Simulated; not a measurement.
Values are calculated unless marked as measured or tabulated.
Species: Ds I. Configuration: [Rn] 5f14 6d8 7s1 7d1 (a chosen configuration; the ground configuration is not known). Level of theory: scalar-relativistic Kohn-Sham, PBE, spin-polarised, spherical densities, finite nucleus; open shells are filled with parallel spins first (spin-orbit coupling, left out, can overturn this in heavy ions); Fermi nuclear charge, rms radius 6.05 fm (estimated from 0.836 A^(1/3) + 0.57 fm) (a radial shooting solver on a logarithmic mesh with Libxc functionals).

Unscreened Slater integrals over Kohn-Sham orbitals (cm^-1). They are taken over the spin-up orbitals. Empty in this configuration: 7p.

| integral | value |
|---|---|
| F0(7d,7d) | 19749 |
| F2(7d,7d) | 10804 |
| F4(7d,7d) | 7182.9 |
| F0(7d,6d) | 25199 |
| F2(7d,6d) | 2173.5 |
| F4(7d,6d) | 615.32 |
| G0(7d,6d) | 313.14 |
| G2(7d,6d) | 374.06 |
| G4(7d,6d) | 296.37 |
| F0(7d,7s) | 25032 |
| G2(7d,7s) | 426.26 |
| F0(7d,6p) | 25368 |
| F2(7d,6p) | 1266.4 |
| G1(7d,6p) | 541.53 |
| G3(7d,6p) | 360.27 |
| F0(7d,7p) | 24628 |
| F2(7d,7p) | 6342.4 |
| G1(7d,7p) | 3833.3 |
| G3(7d,7p) | 2355.2 |
| F0(6d,6d) | 108380 |
| F2(6d,6d) | 57097 |
| F4(6d,6d) | 37977 |
| F0(6d,7s) | 89709 |
| G2(6d,7s) | 32728 |
| F0(6d,6p) | 126310 |
| F2(6d,6p) | 60594 |
| G1(6d,6p) | 66996 |
| G3(6d,6p) | 42078 |
| F0(6d,7p) | 64524 |
| F2(6d,7p) | 22178 |
| G1(6d,7p) | 11991 |
| G3(6d,7p) | 9039.1 |
| F0(7s,7s) | 80143 |
| F0(7s,6p) | 97443 |
| G1(7s,6p) | 11172 |
| F0(7s,7p) | 61359 |
| G1(7s,7p) | 29797 |
| F0(6p,6p) | 160640 |
| F2(6p,6p) | 87992 |
| F0(6p,7p) | 67128 |
| F2(6p,7p) | 14415 |
| G0(6p,7p) | 2201.0 |
| G2(6p,7p) | 3051.9 |
| F0(7p,7p) | 52394 |
| F2(7p,7p) | 28015 |

Derived for the open shells (J is the average intra-shell exchange parameter used in DFT+U). 6d: Racah B = F2/49 - 5 F4/441 = 734.7 cm^-1, C = 35 F4/441 = 3014 cm^-1, C/B = 4.10, F4/F2 = 0.665, J = (F2 + F4)/14 = 6791 cm^-1. 7d: Racah B = F2/49 - 5 F4/441 = 139.0 cm^-1, C = 35 F4/441 = 570.1 cm^-1, C/B = 4.10, F4/F2 = 0.665, J = (F2 + F4)/14 = 1285 cm^-1.

Time and hardware: the run behind this took 0.47 s (wall time) on one thread (processor not recorded).
